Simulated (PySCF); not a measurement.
# NMR parameters of GeH3(NHEt)

GeH3(NHEt), C2H9GeN, point group C1.

Cartesian coordinates in Å; atom numbers follow the order of the lines, from 1:
```xyz
13

Ge    0.419    1.682    1.164
H     0.347    1.676    2.701
H     1.890    1.629    0.691
H    -0.204    2.989    0.617
N    -0.485    0.207    0.601
C    -0.517   -0.297   -0.748
C     0.155   -1.652   -0.912
H    -0.982   -0.347    1.286
H    -1.558   -0.358   -1.125
H    -0.019    0.436   -1.407
H     1.207   -1.607   -0.587
H     0.128   -1.992   -1.960
H    -0.349   -2.417   -0.300
```

GIAO calculations in PySCF 2.14.0 with density-fitted response routines on the PBE0-D3(BJ)/def2-SVP structure: isolated species, non-relativistic, equivalent atoms averaged; basis pcSseg-1 (pcSseg-2 on Ge).

(1) Give the isotropic shieldings (ppm) with B3LYP, PBE, PBE0.

(2) And the chemical shifts, against references computed in the same way?

(3) Which part of the shielding of Ge1 depends on the functional?

(4) What couplings does PBE/pcJ-1 (pcSseg-1 on Ge) (spin–dipole term only in couplings to heteroatoms) give?

## Answers

(1) 
| atoms | environment | B3LYP | PBE | PBE0 |
| --- | --- | --- | --- | --- |
| Ge1 | germanium bonded to N, 3 H | 1446 | 1422 | 1478 |
| N5 | nitrogen bonded to C, Ge, H | 243.1 | 241.2 | 251.4 |
| C6 | carbon bonded to C, N, 2 H | 134.3 | 134.1 | 141.1 |
| C7 | carbon bonded to C, 3 H | 155.8 | 157.3 | 161.8 |
| H2/H3/H4 | hydrogen on a germanium bonded to N | 26.63 | 26.21 | 26.49 |
| H9/H10 | hydrogen on a carbon bonded to C, N | 28.56 | 28.26 | 28.48 |
| H11/H12/H13 | hydrogen on a carbon bonded to C | 30.32 | 30.17 | 30.22 |
| H8 | hydrogen on a nitrogen bonded to C, Ge | 31.97 | 31.76 | 31.91 |
| HOMO–LUMO gap (eV) | – | 6.51 | 4.81 | 6.99 |

(2) 
```
      atoms  nucleus, reference  B3LYP    PBE   PBE0
         N5       $^{15}$N, NH3   20.4   23.9   14.3
         C6       $^{13}$C, TMS   45.0   45.9   43.3
         C7       $^{13}$C, TMS   23.4   22.8   22.6
   H2/H3/H4        $^{1}$H, TMS   4.75   4.99   4.78
     H9/H10        $^{1}$H, TMS   2.82   2.94   2.79
H11/H12/H13        $^{1}$H, TMS   1.06   1.03   1.04
         H8        $^{1}$H, TMS  -0.59  -0.57  -0.64
```

(3) Diamagnetic: B3LYP 2756, PBE 2757, PBE0 2757 ppm; paramagnetic: B3LYP -1310, PBE -1335, PBE0 -1279 ppm. The diamagnetic part, set mainly by inner electrons, hardly moves; the paramagnetic part goes with low-lying magnetically allowed excitations and carries the spread.

(4) $^{1}J$(C6,H9) = 124.8, $^{1}J$(C7,H11) = 120.2, $^{1}J$(N5,H8) = -82.3, $^{1}J$(C6,C7) = 31.7, $^{1}J$(N5,C6) = -7.9, $^{2}J$(H2,H3) = 14.8, $^{2}J$(H9,H10) = -14.0, $^{2}J$(H11,H12) = -12.1, $^{2}J$(H2,N5) = -5.0, $^{2}J$(C6,H11) = -2.9, $^{3}J$(H8,H9) = 9.7, $^{3}J$(H9,H11) = 7.3, $^{3}J$(N5,H11) = -3.4, $^{3}J$(H2,C6) = 2.2 Hz (averaged over equivalent pairs; isotopes $^{13}$C, $^{1}$H, $^{15}$N).

Relativistic effects, spin–orbit coupling among them, are left out; they matter for Ge and for the light atoms bonded to it. Experimental scales use liquid or dissolved standards, which lie at an offset from isolated NH3 (liquid NH3: subtract about 20 ppm).

Wall-clock times with 13 atoms in the input: B3LYP/pcSseg-1 Ge:pcSseg-2 NMR shielding, 14 s; PBE/pcSseg-1 Ge:pcSseg-2 NMR shielding, 21 s; PBE0/pcSseg-1 Ge:pcSseg-2 NMR shielding, 22 s; PBE/pcJ-1 Ge:pcSseg-1 indirect spin-spin coupling, 26 s. They ran on one thread of Arm Neoverse V1. The times give a sense of scale, and aren't a controlled comparison. The hosts were shared with other jobs.
